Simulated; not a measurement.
Reaction (formal exchange of groups at a C–C bond): `CCCC(O)CCC` + stibine → `CC[CH2][SbH2]` + `CCCCO`

Gas-phase electronic energies from the program, PBE0-D4/def2-TZVP geometries. CCSD(T)/CBS adds triple-zeta CCSD(T) − MP2 to the extrapolated MP2 energy (def2 sets, frozen cores). Elements past krypton have def2 core potentials. For Sb outer-core shells are correlated without core-valence functions, which leaves a few kJ/mol of doubt a bond. Each species was taken in one conformer, which may not be the lowest.

`CCCC(O)CCC`:

Cartesian coordinates in Å:
```
C 1.093 2.910 1.690
C 0.464 1.581 1.307
C 1.380 0.740 0.431
C 0.850 -0.642 0.065
O 0.734 -1.477 1.208
C -0.448 -0.604 -0.728
C -0.851 -1.958 -1.288
C -2.180 -1.921 -2.022
H 1.328 3.503 0.802
H 2.026 2.758 2.239
H 0.428 3.504 2.321
H 0.218 1.030 2.223
H -0.484 1.765 0.792
H 2.339 0.604 0.943
H 1.595 1.287 -0.495
H 1.611 -1.137 -0.549
H 0.038 -1.120 1.766
H -0.345 0.119 -1.546
H -1.253 -0.222 -0.086
H -0.065 -2.312 -1.965
H -0.894 -2.682 -0.469
H -2.445 -2.903 -2.421
H -2.989 -1.604 -1.358
H -2.151 -1.219 -2.861
```

`[SbH3]`:

```xyz
4

Sb    0.030   -0.471    0.545
H     1.090    0.854    0.361
H    -1.323    0.509    0.195
H     0.203   -0.892   -1.101
```

`CC[CH2][SbH2]`:

```xyz
13

C     0.017    1.725   -0.612
C    -0.162    0.472    0.233
C     0.310   -0.782   -0.481
Sb    0.100   -2.630    0.632
H    -0.547    1.654   -1.546
H    -0.327    2.617   -0.081
H     1.069    1.877   -0.872
H     0.384    0.582    1.176
H    -1.216    0.361    0.508
H     1.369   -0.709   -0.746
H    -0.237   -0.931   -1.417
H    -1.498   -2.275    1.133
H     0.737   -1.962    2.074
```

`CCCCO`:

Cartesian coordinates in Å:
```
C -1.487 1.551 0.050
C -0.084 0.976 0.125
C -0.057 -0.538 -0.005
C 1.345 -1.110 0.058
O 1.375 -2.521 -0.005
H -1.962 1.307 -0.905
H -1.481 2.639 0.149
H -2.121 1.148 0.844
H 0.538 1.420 -0.661
H 0.380 1.263 1.076
H -0.522 -0.829 -0.957
H -0.660 -0.996 0.787
H 1.813 -0.847 1.010
H 1.964 -0.668 -0.737
H 0.961 -2.793 -0.828
```

```tsv
species	CCSD(T)/CBS(def2) energy (Eh)
`CCCC(O)CCC`	-351.19192
`[SbH3]`	-241.78682
`CC[CH2][SbH2]`	-359.57636
`CCCCO`	-233.40428
```

(1) Work out ΔE.

Largest T1 diagnostic among the species: 0.014.

Answers

(1) ΔE = (-359.57636) + (-233.40428) − (-351.19192) − (-241.78682) = -0.00190 Eh = -1.2 kcal/mol.

The D4 term adds +1.0 kcal/mol with B3LYP and +0.7 kcal/mol with PBE0; it sums over pairs of atoms, weighted by their polarisabilities, and B3LYP, whose exchange is more repulsive, gets the larger term.

B3LYP here is the variant with VWN-RPA as its local correlation; programs differ in this.

Wall times of runs on species here (4 to 24 atoms): PBE0-D4/def2-TZVP relaxation (4 runs), 1.9 to 28 s each on 2 to 4 threads, plus one NVIDIA H100 GPU for one of the runs; PBE0-D4/def2-TZVP vibrational analysis (2 runs), 3.5 s to 3.7 min each on 2 to 4 threads. They ran on various AMD EPYC, Arm Neoverse and Intel Xeon processors (where recorded). Some hosts and some GPUs were shared, so the times are rough. The program was a development build.
